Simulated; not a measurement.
Values are calculated unless marked as measured or tabulated.
Valence configurations of Bk II (all share [Rn]). Level of theory: Dirac Kohn-Sham, LDA (Slater exchange, Perdew-Wang correlation), spin-unpolarised, spherical densities, finite nucleus; open shells fill j = l - 1/2 first; Fermi nuclear charge, rms radius 5.82 fm (estimated from 0.836 A^(1/3) + 0.57 fm) (a radial shooting solver on a logarithmic mesh with Libxc functionals). Energies are relative to 5f9 7s1; eigenvalues in eV.

valence,E (eV),e(5f5/2),e(5f7/2),e(6d3/2),e(7p1/2),e(7s1/2)
5f9 7s1,0.000,-10.794,-9.342,-,-,-9.526
5f8 7s2,1.643,-16.027,-14.474,-,-,-10.878
5f9 7s0.5 7p0.5,1.726,-11.340,-9.886,-,-6.402,-9.867
5f8.5 7s1 7p0.5,2.178,-13.860,-12.356,-,-6.856,-10.534
5f9 6d1,2.424,-9.603,-8.158,-6.414,-,-
5f8 6d1 7s1,3.337,-14.499,-12.953,-8.372,-,-10.220
5f8 6d0.5 7s1 7p0.5,4.341,-15.770,-14.219,-9.254,-7.061,-10.861
5f8 7s1 7p1,5.537,-17.072,-15.516,-,-7.550,-11.487
5f7.5 7s2 7p0.5,6.015,-19.392,-17.787,-,-7.721,-11.831
5f8 6d0.5 7p1.5,8.183,-16.791,-15.238,-10.032,-7.565,-

NIST lists [Rn] 5f9 7s1 as the ground configuration; this level of theory agrees among the configurations tried. The energies are those of spherical spin-averaged densities, not of single terms.

Time and hardware: 10 timed runs behind this took 0.27 to 0.3 s of wall time each (median 0.29 s), on one thread (processor not recorded).
